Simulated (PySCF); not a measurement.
**How methods differ on the ionisation energy of Th⁵²⁺**

Th⁵²⁺ [Kr] 4d2 (3F) → Th⁵³⁺ [Kr] 4d1 (2D), as a difference of total energies. All numbers are calculated (PySCF 2.14, scalar relativity by spin-free X2C-1e, in an even-tempered Gaussian basis (18 s from 7.2 bohr⁻², ratio 2.5; 14 p from 9.3 bohr⁻², ratio 2.5; 8 d from 9.3 bohr⁻², ratio 2.5; 4 f from 38 bohr⁻², ratio 2.7; 3 g from 57 bohr⁻², ratio 2.7)). Correlated levels: outer shells: [Ar] 3d10 frozen; virtual orbitals above 40 to 60 times the deepest correlated orbital energy dropped. The calculations carry no spin-orbit coupling.

```tsv
method	ionisation energy (eV)
UHF	2984.9
LDA	2986.3
PBE	2986.7
PBE0	2986.7
r2SCAN	2986.5
MP2 (outer shells)	2984.6
SCS-MP2 (outer shells)	2984.6
```

Spin-orbit coupling is strong in these open shells (close to jj coupling). The scalar numbers leave it out and a first-order estimate fails, so it can dominate the gap to the real levels.

Breit and QED terms and the two-electron picture change are absent.

For comparison: 3013 ± 4 eV (theoretical estimate listed by NIST; NIST Atomic Spectra Database, ionization energies).
